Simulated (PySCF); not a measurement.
**Exercise with solution: oscillator strength and radiative lifetime**

Al2(mu-OMe)2(Cl)4 (C2H6Al2Cl4O2), SMILES [Cl][Al]([Cl])[O]C.[Al]([Cl])([O]C)[Cl] (of the two monomers; the molecule is their bridged dimer), neutral, multiplicity 1.

Geometry: PBE-D3(BJ)/def2-SVP. The isomer is the one that the SMILES or the coordinates give; other isomers of the formula were not compared. The values are those of a single conformer.

TDA-PBE0/def2-SVP (PySCF) puts the first singlet state with f over 0.02 at 7.45 eV (vertical), with the transition dipole (-0.124, 0.318, 0.000) in atomic units.

Problem. Find the oscillator strength, the wavelength and the radiative lifetime that this transition would have in vacuum if emission retraced absorption.

Solution. 
|μ|² = 0.1165 au, so |μ| = 0.87 D. ΔE = 7.45/27.211 = 0.2738 hartree. f = (2/3) ΔE |μ|² = 0.021 (the program prints 0.021).
λ = 1239.84/7.45 = 166 nm; ν = 60088 cm⁻¹.
Einstein's coefficient A = 0.6670 ν² f s⁻¹ (ν in cm⁻¹) = 5.1e7 s⁻¹, so τ = 1/A = 20 ns. This state is S1. The figure is the radiative limit of this one transition; relaxation, internal conversion, crossing to triplets and a medium change what is measured.
